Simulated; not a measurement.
`N[SiH2]OC=O` + `N=C(F)S` → `N=C(F)S[SiH2]N` + `O=CO`  (ligand exchange at the Si–O bond)

Program: an electronic-structure code. Geometries: PBE0-D4/def2-TZVP. ΔE: electronic, gas phase. CCSD(T)/CBS adds triple-zeta CCSD(T) − MP2 to the extrapolated MP2 energy (def2 sets, frozen cores). This one scheme is used for every species. DFT in def2-TZVPP. B3LYP here is the variant with VWN-RPA as its local correlation; programs differ in this. One conformer a species, not always the lowest.

(1) Is it downhill or uphill in electronic energy at CCSD(T)/CBS, and by how much? (Best estimate.)

(2) What do these levels give: r2SCAN-D4, PBE0-D4, B3LYP-D4, ωB97M-V, B2PLYP, r2SCAN, B3LYP, MP2/def2-TZVPP, SCS-MP2/def2-TZVPP, MP2/def2-QZVPP, HF/CBS(def2), MP2/CBS(def2)? (An estimate is asked.)

Largest T1 diagnostic among the species: 0.016.

## Answers

(1) Computed: Uphill: ΔE = +0.34 eV.

(2) The program gave: r2SCAN-D4 0.29, PBE0-D4 0.22, B3LYP-D4 0.32, ωB97M-V 0.32, B2PLYP 0.36, r2SCAN 0.30, B3LYP 0.36, MP2/def2-TZVPP 0.33, SCS-MP2/def2-TZVPP 0.37, MP2/def2-QZVPP 0.32, HF/CBS(def2) 0.52, MP2/CBS(def2) 0.31 eV.

The D4 term adds −0.04 eV with B3LYP and −0.02 eV with PBE0; it sums over pairs of atoms, weighted by their polarisabilities, and B3LYP, whose exchange is more repulsive, gets the larger term. From PBE to PBE0 (25 % exact exchange), in def2-TZVPP and without D4, ΔE moves by +0.04 eV.

Wall times of runs on species here (5 to 11 atoms): PBE0-D4/def2-TZVPP single point (4 runs), 1.2 to 5.5 s each on 2 to 4 threads; CCSD(T)/def2-QZVPP single point, 8 min on 2 threads. They ran on various AMD EPYC and Intel Xeon processors (where recorded). Some hosts were shared, so the times are rough. The program was a development build.
